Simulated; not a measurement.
Reactions of `C[Se][AsH2]`.

Gas-phase electronic energies from the program, PBE0-D4/def2-TZVP geometries. CCSD(T)/CBS is the MP2 limit (def2-TZVPP, def2-QZVPP) plus CCSD(T) − MP2 in def2-TZVPP, frozen cores. This one scheme is used for every species, atoms too. DFT in def2-TZVPP. No spin–orbit coupling; open shells (•) take unrestricted orbitals. Spin–orbit coupling would lower the free atoms: a little for C; clearly for Se. Bonds to As, Ga, Ge, Se are less sure, by a few kJ/mol each and by 10 to 20 or more in all where they break to atoms, as the def2 sets lack core-valence functions. Scalar relativity is left out up to krypton. Each species was taken in one conformer, which may not be the lowest.

```csv
reaction,B2PLYP (kJ/mol),CCSD(T)/CBS(def2) (kJ/mol)
`C[Se][AsH2]` + H₂ → `C[SeH]` + arsine,11,16
`C[Se][AsH2]` → As• + C• + 5 H• + Se•,2366,2400
`C[Se][AsH2]` + BH₃ → `B[Se]C` + arsine,-71,-74
`C[Se][AsH2]` + BH₃ → `B[AsH2]` + `C[SeH]`,7,5
`C[Se][AsH2]` + CH₃SH → `CS[AsH2]` + `C[SeH]`,18,19
`C[Se][AsH2]` + silanol → `[SiH3]O[AsH2]` + `C[SeH]`,59,64
`C[Se][AsH2]` + `N[SiH3]` → `[SiH3]N[AsH2]` + `C[SeH]`,65,65
`C[Se][AsH2]` + `[SiH3][SeH]` → `C[Se][Se][SiH3]` + arsine,17,14
`C[Se][AsH2]` + `S[S][GeH3]` → `[GeH3][S]S[AsH2]` + `C[SeH]`,12,11
`C[Se][AsH2]` + `[F][GaH2]` → `C[Se][GaH][F]` + arsine,-75,-78
```

Largest T1 diagnostic: 0.014, for `[F][GaH2]`.

Wall-clock times of runs on species here (2 to 10 atoms): PBE0-D4/def2-TZVPP single point (19 runs), 0.05 to 11 s each; PBE0-D4/def2-TZVP vibrational analysis (19 runs), 0.15 s to 3.4 min each. They ran on 2 to 4 threads of various AMD EPYC, Arm Neoverse and Intel Xeon processors (where recorded). Some hosts were shared, and the program was a development build.
